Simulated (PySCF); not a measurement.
# How methods differ on the excitation energy of Cm

Cm [Rn] 5f7 6d1 7s2 (9D) → Cm [Rn] 5f7 6d2 7s1 (11F), as a difference of total energies. All numbers are calculated (PySCF 2.14, the spin-free X2C one-electron Hamiltonian (Gaussian nucleus), in cc-pVDZ-X2C). Correlated levels: valence: [Xe] 4f14 5d10 frozen; valence and next inner shell: [Kr] 4d10 4f14 frozen. The calculations carry no spin-orbit coupling.

```tsv
method	excitation energy (eV)
UHF	0.530
LDA	1.200
PBE	1.018
PBE0	0.926
r2SCAN	0.555
MP2 (valence)	1.189
SCS-MP2 (valence)	1.483
MP2 (valence and next inner shell)	1.229
SCS-MP2 (valence and next inner shell)	1.493
```

How much does correlation contribute at MP2 (valence and next inner shell)?

1.229 − (0.530) = 0.699 eV, measured against UHF.

A first-order spin-orbit estimate (lowest level to lowest level, LS coupling) adds -0.092 eV.
